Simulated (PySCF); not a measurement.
A side-by-side comparison of computed properties.

First species: C₅H₇N₃.
Structure used (GFN2-xTB), in Å, numbered top down from 1:
```
atom  x, y, z in Å
C1     1.6384   -1.2033    0.1812
N2     2.6531   -0.8330   -0.5796
N3     2.2189    0.2383   -1.2009
N4     0.9900    0.6029   -0.9062
C5     0.5772   -0.2978   -0.0196
C6    -0.7511   -0.2974    0.5917
C7    -1.4390    1.0141    0.8680
C8    -1.9360    0.1386   -0.2313
H9     1.6926   -2.0622    0.8159
H10    2.7855    0.7468   -1.8622
H11   -0.8988   -1.1028    1.3004
H12   -2.0237    1.0970    1.7715
H13   -0.9082    1.9119    0.5935
H14   -2.8674   -0.3906   -0.0985
H15   -1.7359    0.4456   -1.2458
```

Second species: C₄H₁₀S.
InChI=1S/C4H10S/c1-4(2,3)5/h5H,1-3H3

Levels: wB97X-D/def2-SVPD for dipole moment, HOMO energy, LUMO energy, HOMO–LUMO gap, static isotropic polarisability and electronic spatial extent ⟨r²⟩ about the centre of nuclear charge; TDDFT wB97X-D/def2-SVPD for lowest singlet excitation; TDA wB97X-D/def2-SVPD for lowest triplet excitation (Tamm–Dancoff); GFN2-xTB for rotational constant A and rotational constant C. Geometries: GFN2-xTB. All species are isolated and taken at one optimised geometry, non-relativistic unless stated; the electronic structure was computed with PySCF and density fitting.

Dipoles, sizes and rotational constants follow the conformer. The torsions of the flexible species, by atom-mapped SMILES:
- `[cH:1]1[n:2][nH:3][n:4][c:5]1[CH:6]1[CH2:7][CH2:8]1`: N4–C5–C6–C7 -33°
- `[CH3:1][C:2]([CH3:3])([CH3:4])[SH:5]`: H–S5–C2–C1 -60°

```
                                                         property   column X   column Y
                                                    dipole moment     0.76 D     1.86 D
                                                      HOMO energy   -8.95 eV   -8.60 eV
                                                      LUMO energy    1.63 eV    1.94 eV
                                                    HOMO–LUMO gap   10.58 eV   10.54 eV
                                        lowest singlet excitation    6.31 eV    5.52 eV
                         lowest triplet excitation (Tamm–Dancoff)    4.70 eV    5.12 eV
                                  static isotropic polarisability    74.2 au    71.1 au
electronic spatial extent ⟨r²⟩ about the centre of nuclear charge  934 bohr²  586 bohr²
                                            rotational constant A  6.271 GHz  4.498 GHz
                                            rotational constant C  1.293 GHz  2.985 GHz
```

Problem. Which column belongs to which species?

Solution. Column X is the first species and column Y the second. The first has 15 atoms and 58 electrons, the second 15 and 50.

Problem. How does each property change from the first species to the second?

Solution. dipole moment +1.10 D; HOMO energy +0.35 eV; LUMO energy +0.31 eV; HOMO–LUMO gap -0.04 eV; lowest singlet excitation -0.79 eV; lowest triplet excitation (Tamm–Dancoff) +0.42 eV; static isotropic polarisability -3.1 au; electronic spatial extent ⟨r²⟩ about the centre of nuclear charge -348 bohr²; rotational constant A -1.773 GHz; rotational constant C +1.692 GHz.

On the first: The dipole equals about 2.5 × 10⁻³⁰ C·m (1 D = 3.33564 × 10⁻³⁰ C·m).

On the second: The principal polarisabilities are 67.7, 68.1 and 77.6 au; their mean is the isotropic value. The polarisability is 10.54 Å³ as a volume (1 au = 0.148185 Å³), or 1.42 au for each of the 50 electrons.

Of two timed runs behind this (TDDFT wB97X-D/def2-SVPD; inputs of 15 atoms), the shorter took 22 s of wall time and the longer 50 s, on one thread of Arm Neoverse V1 (where recorded). Some hosts were shared with other jobs, which can slow a run.
